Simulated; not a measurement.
Results of a calculation; reference values are marked as such.
Ionisation ladder of gallium, from Ga to Ga21+. Each ion is in the ground configuration listed by NIST, and IE = E(next ion) - E(this ion). Code: a radial shooting solver on a logarithmic mesh with Libxc functionals. Model: scalar-relativistic Kohn-Sham, r2SCAN, spin-polarised, spherical densities, finite nucleus; open shells are filled with parallel spins first; meta-GGA in the generalised Kohn-Sham scheme; Fermi nuclear charge, rms radius 3.9973 fm.

| species | configuration | IE, Delta-SCF (eV) | -e(HOMO) (eV) | HOMO | IE, NIST (eV) | kind | error (eV) |
|---|---|---|---|---|---|---|---|
| Ga | [Ar] 3d10 4s2 4p1 | 5.850 | 2.960 | 4p up | 5.999 | exp. | -0.149 |
| Ga+ | [Ar] 3d10 4s2 | 20.525 | 16.614 | 4s | 20.515 | exp. | +0.010 |
| Ga2+ | [Ar] 3d10 4s1 | 31.324 | 27.057 | 4s up | 30.726 | exp. | +0.599 |
| Ga3+ | [Ar] 3d10 | 63.881 | 52.875 | 3d | 63.24 | exp. | +0.640 |
| Ga4+ | [Ar] 3d9 | 87.399 | 75.290 | 3d down | 86.0 | semi-emp. | +1.389 |
| Ga5+ | [Ar] 3d8 | 112.93 | 99.865 | 3d down | 113 | theory | +0.2 |
| Ga6+ | [Ar] 3d7 | 140.23 | 126.32 | 3d down | 141 | theory | -0.6 |
| Ga7+ | [Ar] 3d6 | 169.04 | 154.42 | 3d down | 170 | theory | -0.9 |
| Ga8+ | [Ar] 3d5 | 212.51 | 196.13 | 3d up | 211 | theory | +1.5 |
| Ga9+ | [Ar] 3d4 | 246.34 | 229.20 | 3d up | 244 | theory | +2.3 |
| Ga10+ | [Ar] 3d3 | 281.62 | 263.78 | 3d up | 280 | theory | +1.6 |
| Ga11+ | [Ar] 3d2 | 318.25 | 299.76 | 3d up | 319 | theory | -0.7 |
| Ga12+ | [Ar] 3d1 | 356.08 | 337.03 | 3d up | 356 | theory | +0.1 |
| Ga13+ | [Ar] | 474.36 | 456.29 | 3p | 471 | semi-emp. | +3.2 |
| Ga14+ | [Ne] 3s2 3p5 | 510.70 | 492.62 | 3p down | 508.8 | semi-emp. | +1.9 |
| Ga15+ | [Ne] 3s2 3p4 | 546.68 | 528.93 | 3p down | 548 | semi-emp. | -1.6 |
| Ga16+ | [Ne] 3s2 3p3 | 599.72 | 580.29 | 3p up | 600 | semi-emp. | -0.1 |
| Ga17+ | [Ne] 3s2 3p2 | 638.71 | 619.32 | 3p up | 640 | semi-emp. | -1.3 |
| Ga18+ | [Ne] 3s2 3p1 | 677.29 | 658.26 | 3p up | 677 | semi-emp. | +0.3 |
| Ga19+ | [Ne] 3s2 | 762.56 | 747.44 | 3s | 766 | semi-emp. | -3.1 |
| Ga20+ | [Ne] 3s1 | 807.10 | 791.86 | 3s up | 807.31 | semi-emp. | -0.2 |
| Ga21+ | [Ne] | 2024.2 | 1967.7 | 2p | 2010 | semi-emp. | +14.2 |

Reference values: NIST Atomic Spectra Database (exp. = measured, semi-emp. = semi-empirical, theory = theoretical value adopted there). Errors are taken from the NIST values before rounding. The ionisation energy per charge of the ion left behind rises most, in proportion, at Ga21+ ([Ne]), from 38.434 to 92.010 eV. Against the entries that are not theoretical the mean signed error is +0.2 % and the largest -2.5 %. Open shells are spherical and high-spin; term and fine-structure splittings are not resolved.

Time and hardware: 23 timed runs behind this took 0.07 to 0.18 s of wall time each (median 0.1 s), on one thread (processor not recorded).
